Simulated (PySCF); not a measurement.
Geometry:
| atom | x (Å) | y (Å) | z (Å) |
| --- | --- | --- | --- |
| Ge1 | -0.624 | 0.034 | -0.380 |
| C2 | -0.531 | -0.178 | 1.606 |
| F3 | -1.717 | 0.017 | 2.171 |
| F4 | 0.325 | 0.717 | 2.103 |
| F5 | -0.102 | -1.393 | 1.937 |
| C6 | 1.195 | 0.121 | -1.205 |
| F7 | 1.926 | -0.911 | -0.780 |
| F8 | 1.825 | 1.244 | -0.868 |
| F9 | 1.118 | 0.064 | -2.530 |
| Cl10 | -1.683 | 1.834 | -0.788 |
| Cl11 | -1.633 | -1.634 | -1.234 |

Geometry: PBE0-D3(BJ)/def2-SVP; GIAO absolute shieldings from PySCF 2.14, gas phase, non-relativistic, averaged over equivalent atoms.

At B3LYP/pcSseg-1 (pcSseg-2 on Ge) (247 basis functions, 53 s wall time on 1 thread of an Arm Neoverse V2, shared host):
```
            atoms  σ (ppm)
              Ge1   1291.6
            C2/C6     45.8
F3/F4/F5/F7/F8/F9    239.2
        Cl10/Cl11    883.3
```

Q: Estimate the result of repeating the calculation with PBE/pcSseg-1 (pcSseg-2 on Ge).

A: 
| atoms | σ at PBE/pcSseg-1 (pcSseg-2 on Ge) | change |
| --- | --- | --- |
| Ge1 | 1267.6 | -24.0 |
| C2/C6 | 43.8 | -2.0 |
| F3/F4/F5/F7/F8/F9 | 222.7 | -16.5 |
| Cl10/Cl11 | 864.4 | -18.9 |

The largest change is at Ge1 (germanium bonded to 2 C, 2 Cl). Cost: 247 basis functions, 52 s wall time on 1 thread of an Arm Neoverse V2, shared host.

Relativistic effects, spin–orbit coupling among them, are left out; they matter for Ge and for the light atoms bonded to it.
